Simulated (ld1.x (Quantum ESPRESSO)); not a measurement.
Building the TM potential for Np (Wu–Cohen, fully relativistic).

The input file (ld1.x (Quantum ESPRESSO) 7.5):

```
&input
   title='Np', zed=93., rel=2, dft='WC', iswitch=3,
   config='[Rn] 5f4 6d1 7s1 7p1', rel_dist='average',
   nld=7, rlderiv=4.35, eminld=-4.0, emaxld=5.0, deld=0.02
 /
 &inputp
   pseudotype=2, tm=.true., lloc=1,
   nlcc=.false.,
   file_pseudopw='Np.UPF', file_wfcaegen='ae.wfc', file_wfcncgen='nc.wfc', file_beta='beta', file_chi='chi'
 /
4
7S  1  0   1.00   0.00  3.35  3.35  0.0
6D  3  2   1.00   0.00  4.00  4.00  0.0
5F  4  3   4.00   0.00  1.40  1.40  0.0
6P  2  1   6.00   0.00  1.70  1.70  0.0
 &test
   configts(1)='5f4 6p6 6d1 7s1 7p1'
 /
```

Command:

```bash
ld1.x < Np.in > Np.out
```

Resulting log (shortened: banner, matrices, multipoles, cross overlaps and the repeated all-electron block are left out):

```
[... start of the log left out ...]
     Wfc 6D LC norm =  0.99993842 SC norm =  0.00006045 missing  0.00000114

     Wfc 5F LC norm =  0.99967222 SC norm =  0.00032778 missing  0.00000000

     Wfc 5F LC norm =  0.99968876 SC norm =  0.00031118 missing  0.00000005

      Wfc   7S  rcut= 3.378  Using Troullier-Martins method

      Wfc   6D  rcut= 4.024  Using Troullier-Martins method

      Wfc   6D  rcut= 4.024  Using Troullier-Martins method

      Wfc   5F  rcut= 1.408  Using Troullier-Martins method

      Wfc   5F  rcut= 1.408  Using Troullier-Martins method

       Warning: n=3, l=1 expected 1 nodes, found 0
       Setting wfc to zero for this iteration
       (This warning will only be printed once per wavefunction)

     ------------------- End of pseudopotential generation -------------------

 classical turning point too close to mesh           7           1           1
 classical turning point too close to mesh           7           1          -2
     Computing logarithmic derivative in   4.36523

       Warning: n=3, l=2 expected 0 nodes, found 1
       Setting wfc to zero for this iteration
       (This warning will only be printed once per wavefunction)

 %%%%%%%%%%%%%%%%%%%%%%%%%%%%%%%%%%%%%%%%%%%%%%%%%%%%%%%%%%%%%%%%%%%%%%%%%%%%%%
     Error in routine run_pseudo (1):
     Errors in PS-KS equation
 %%%%%%%%%%%%%%%%%%%%%%%%%%%%%%%%%%%%%%%%%%%%%%%%%%%%%%%%%%%%%%%%%%%%%%%%%%%%%%

     stopping ...
```

The run stopped because the pseudo-atom solver did not find the valence states with the expected number of nodes, which is the usual sign of a ghost state.

The run took about 3.5 s on one core of a shared server CPU.
